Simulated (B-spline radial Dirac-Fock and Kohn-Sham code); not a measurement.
**Photoemission from Db at 1000 eV, detector at θ = 45°, φ = 0°**

System: atomic dubnium in the configuration [Rn] 5f14 6d3 7s2 (predicted ground configuration). These are calculated numbers from a B-spline atomic structure program; the model is Dirac-Hartree-Slater photoionisation with a Latter tail; cross sections with all multipoles, angular parameters from the dipole term and its interference with E2. Thresholds are orbital energies of the model. For linearly polarised light dσ/dΩ = σ/(4π) [1 + β P₂(cos θ) + (δ + γ cos²θ) sin θ cos φ], with θ from the polarisation vector and φ the angle between the beam and the projection of the electron momentum on the plane normal to the polarisation. The dipole factor is 1 + βP₂ and the non-dipole term is the rest of the bracket. Open shells are filled statistically over j.

The run's input, task.json:

```json
{"items": [{
  "Z": 105,
  "q": 0,
  "cfg": [[1, 0, 2], [2, 0, 2], [2, 1, 6], [3, 0, 2], [3, 1, 6], [3, 2, 10], [4, 0, 2], [4, 1, 6], [4, 2, 10], [4, 3, 14], [5, 0, 2], [5, 1, 6], [5, 2, 10], [5, 3, 14], [6, 0, 2], [6, 1, 6], [6, 2, 3], [7, 0, 2]],
  "A": 268,
  "rrms": 5.9599,
  "do": "xps",
  "hv": [62.0, 86.5, 100, 127.0, 162.0, 200, 218.0, 316.0, 352.0, 400, 419.0, 482.0, 527.0, 677.0, 717.0, 735.0, 740.0, 800, 1000, 1120.0, 1253.6, 1980.0, 2020.0, 2990.0, 3010.0, 5340.0, 6000, 6070.0, 8047.8]
}]}
```

Launch: `python xray2_run.py task.json out`

| subshell | threshold (eV) | σ (kb) | β | γ | δ | dipole factor | non-dipole term | dσ/dΩ (kb/sr) |
| --- | --- | --- | --- | --- | --- | --- | --- | --- |
| 4f5/2 | 760.6 | 1360 | 0.39 | -0.03 | -0.004 | 1.098 | -0.015 | 117 |
| 4f7/2 | 735.3 | 1780 | 0.38 | -0.03 | -0.006 | 1.094 | -0.017 | 153 |
| 5s | 562.3 | 18.8 | 0.48 | 0.44 | 0.019 | 1.121 | +0.169 | 1.93 |
| 5p1/2 | 473.0 | 12.4 | 0.00 | 0.16 | 0.074 | 1.000 | +0.109 | 1.09 |
| 5p3/2 | 334.6 | 76.0 | 0.50 | 0.24 | 0.058 | 1.125 | +0.126 | 7.57 |
| 5d3/2 | 203.0 | 74.7 | 0.24 | 0.21 | 0.070 | 1.060 | +0.124 | 7.04 |
| 5d5/2 | 182.7 | 122 | 0.82 | 0.29 | 0.038 | 1.204 | +0.130 | 12.9 |
| 5f5/2 | 32.53 | 136 | 0.79 | -0.02 | 0.003 | 1.198 | -0.006 | 12.9 |
| 5f7/2 | 28.93 | 175 | 0.85 | -0.04 | 0.006 | 1.213 | -0.009 | 16.7 |
| 6s | 89.04 | 5.12 | 0.82 | 0.57 | 0.010 | 1.206 | +0.207 | 0.576 |
| 6p1/2 | 60.07 | 2.95 | 0.34 | 0.54 | 0.016 | 1.085 | +0.200 | 0.301 |
| 6p3/2 | 36.04 | 13.5 | 0.74 | 0.32 | 0.027 | 1.186 | +0.132 | 1.42 |
| 6d3/2 | 5.95 | 1.74 | 0.44 | 0.25 | 0.035 | 1.111 | +0.113 | 0.169 |
| 6d5/2 | 4.60 | 2.37 | 0.98 | 0.28 | 0.016 | 1.245 | +0.110 | 0.256 |
| 7s | 8.01 | 0.531 | 0.87 | 0.58 | 0.009 | 1.218 | +0.211 | 0.0604 |
